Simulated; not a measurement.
Os4+, 72 electrons, occupied as [Xe] 4f14 5d4 (the NIST ground configuration).

Method: scalar-relativistic Kohn-Sham, LDA (Slater exchange, Perdew-Wang correlation), spin-polarised, spherical densities, point nucleus; open shells are filled with parallel spins first (spin-orbit coupling, left out, can overturn this in heavy ions); computed with a radial shooting solver on a logarithmic mesh with Libxc functionals.

Energy parts (hartree):
part                       energy
total                 -17240.5206
kinetic                19109.0439
electron-nucleus      -42619.9060
Hartree                 6597.3495
exchange-correlation    -327.0079

Orbitals (lengths in bohr, moments of r in powers of bohr):
orbital,occ.,eigenvalue (hartree),<r>
1s up,1,-2714.532,0.01774
1s down,1,-2714.532,0.01774
2s up,1,-474.2171,0.07493
2s down,1,-474.2072,0.07493
2p up,3,-413.2770,0.06730
2p down,3,-413.2687,0.06729
3s up,1,-111.6416,0.1940
3s down,1,-111.6369,0.1940
3p up,3,-93.75272,0.1947
3p down,3,-93.74768,0.1946
3d up,5,-73.74387,0.1763
3d down,5,-73.73646,0.1763
4s up,1,-24.87538,0.4320
4s down,1,-24.86523,0.4320
4p up,3,-19.00602,0.4597
4p down,3,-18.99578,0.4597
4d up,5,-11.72148,0.4893
4d down,5,-11.70912,0.4890
5s up,1,-5.08123,1.001
5s down,1,-5.00393,0.9955
4f up,7,-3.62173,0.5564
4f down,7,-3.60167,0.5533
5p up,3,-3.56814,1.151
5p down,3,-3.47334,1.144
5d up,4,-1.82600,1.533
5d down,0,-1.71580,1.540
6s up,0,-1.54680,2.286
6s down,0,-1.46391,2.337
6p up,0,-1.17591,2.688
6p down,0,-1.11563,2.772

The highest occupied level is 5d up at -49.688 eV. Spin moment in Bohr magnetons: 4.

Timing: the run behind this needed 0.31 s of wall time on one thread (processor not recorded).
